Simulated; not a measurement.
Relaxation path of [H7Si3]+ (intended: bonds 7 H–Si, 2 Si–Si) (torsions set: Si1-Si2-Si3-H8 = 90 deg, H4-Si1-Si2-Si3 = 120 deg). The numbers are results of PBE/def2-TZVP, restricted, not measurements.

```xyz
10

Si     2.0021     0.7155    -0.4671
Si    -0.0265    -0.4775    -0.6812
Si    -1.7058    -0.2378     0.9867
H      3.4027     0.2804    -0.3639
H      2.1755     2.1722    -0.4334
H     -0.3752    -0.0201    -2.0434
H      0.5432    -1.8312    -0.8592
H     -2.5534     0.8729     0.5680
H     -1.0264     0.0297     2.2518
H     -2.4360    -1.5042     1.0417
```
Charge +1, spin multiplicity 1.

Energy above the end point at the optimiser's evaluations (trial steps that it rejected included):

(evaluation, kcal/mol): (1, 19.76); (2, 16.15); (3, 15.81); (4, 15.61); (5, 15.12); (6, 14.76); (7, 14.59); (8, 14.28); (9, 13.86); (10, 13.35); (11, 12.76); (12, 11.98); (13, 11.10); (14, 9.63); (15, 7.04); (16, 3.06); (17, 2.33); (18, 1.27); (19, 0.09); (20, 0.13); (21, 0.01); (22, 0.00); (23, 0.00); (24, 0.00)

Distances along the way (Å):

```tsv
evaluation	Si1–H9
1	4.13
5	3.93
10	3.27
14	2.31
19	1.68
24	1.69
```

Outcome: it rearranges (formed Si1–H9); minimum (C2v).
